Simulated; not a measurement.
Kinetic energies: the exact non-interacting value of the Kohn-Sham orbitals and orbital-free approximations, as 100 (|E| - |E exact|)/|E exact|, negative where the magnitude is too small. Species: Li2+ 1s1; Rf11+ [Rn] 5f7; Br24+ [Ne] 3s1. Calculated with a radial shooting solver on a logarithmic mesh with Libxc functionals: non-relativistic Kohn-Sham, LDA (Slater exchange, Perdew-Wang correlation), spin-polarised, spherical densities, point nucleus. Every spin shell is full or empty, so the densities are truly spherical. Functionals are evaluated on that one density, not self-consistently.

\begin{tabular}{lrrr}
functional & Li2+ & Rf11+ & Br24+ \\ \hline
exact (hartree) & 4.38013 & 34282.8 & 2194.92 \\
Thomas-Fermi & -8.47 & -4.24 & -6.47 \\
von Weizsacker & 0.00 & -67.56 & -43.83 \\
TF + vW & +91.53 & +28.20 & +49.70 \\
TF + vW/9 & +2.64 & -0.64 & -0.23 \\
TF + vW/5 & +11.53 & +2.25 & +4.76 \\
LC94 & +2.15 & +0.03 & +0.45 \\
APBEK & +2.00 & +0.05 & +0.53 \\
revAPBEK & +2.89 & +0.17 & +0.85 \\
Perdew 92 & +2.66 & -0.63 & -0.22 \\
Thakkar & +2.35 & -0.85 & +0.12 \\
Pearson & -2.42 & -0.76 & -1.10 \\
LKT & +62.44 & +14.44 & +28.34 \\
PG1 & +55.09 & +11.23 & +23.01 \\
DePristo-Kress & +2.79 & -0.20 & +0.42 \\
Ernzerhof & +6.53 & -0.45 & +0.45 \\
\end{tabular}

Timing: 3 timed runs behind this took 0.09 to 0.44 s of wall time each, on one thread (processor not recorded).
